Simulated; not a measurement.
In9Sb9 (started as a model of: In9Sb9 wurtzite hole sphere). The state is a singlet with charge 0. Geometry PBE-D4/def2-SVP, basis def2-SVP.

Cartesian coordinates in Å:
```
In -4.1213 -0.7832 1.6866
In -0.8277 1.5742 1.7231
In -1.1381 -2.0793 2.0402
In 2.4045 3.2700 1.9943
In 2.7497 0.0557 1.4884
In -2.0750 -0.3344 -1.3136
In 1.2024 1.5781 -1.4845
In 0.9906 -2.2890 -1.8841
In 0.4442 -0.3802 -4.4844
Sb -3.5156 -2.6875 3.4906
Sb -3.3904 1.5958 0.4373
Sb 0.5924 -0.2499 3.3552
Sb 0.3496 3.7532 0.1780
Sb 4.6348 1.8867 2.5933
Sb -1.4635 -3.0169 -0.6520
Sb -1.1251 1.5587 -3.2463
Sb 3.1327 -0.4804 -1.2751
Sb 1.1560 -2.9714 -4.6469
```

```tsv
run	HOMO (eV)	LUMO (eV)
A	-4.84	-4.17
B	-4.47	-4.16
C	-5.04	-3.92
D	-4.64	-4.28
```

In the def2 sets In, Sb take a core potential; there is no spin–orbit coupling. Single mean-field runs in def2-SVP are fitted with def2-universal-jkfit. Another isomer (singlet) lies 3.07 eV lower at PBE0-D4/def2-SVP; other spin states weren't run for this one.

**Question.** The runs used PBE, PBE0, r2SCAN, r2SCANh. Estimate which is which.

**Answer.** A r2SCANh (10 % exact exchange); B PBE (0 % exact exchange); C PBE0 (25 % exact exchange); D r2SCAN (0 % exact exchange). Exact exchange lowers occupied and raises empty levels; among semilocal functionals meta-GGAs tend to open the gap a little, and such runs are hard to tell apart. The gap grows from 0.31 eV (PBE) to 1.12 eV (PBE0). The restricted singlet is unstable towards broken spin symmetry in Hartree–Fock (as tested in another run); at r2SCANh-D4/def2-SVP, PBE-D4/def2-SVP, PBE0-D4/def2-SVP, r2SCAN-D4/def2-SVP this wasn't settled.

Wall-clock times with 18 atoms in the input: PBE0-D4/def2-SVP single point, 7.5 s; r2SCAN-D4/def2-SVP single point, 8 s; PBE-D4/def2-SVP single point, 8.5 s; r2SCANh-D4/def2-SVP single point, 8.5 s. They ran on one NVIDIA H100 GPU, with 2 threads of AMD EPYC 7R13. Launch command: `dft run in.yaml --threads 2 --pin off --events-out ev --progress --plain --max-ram 32768MiB --backend cuda --devices 0, --max-vram 18GiB`. This isn't a like-for-like benchmark. The hosts and some GPUs were shared, and the program was a development build.
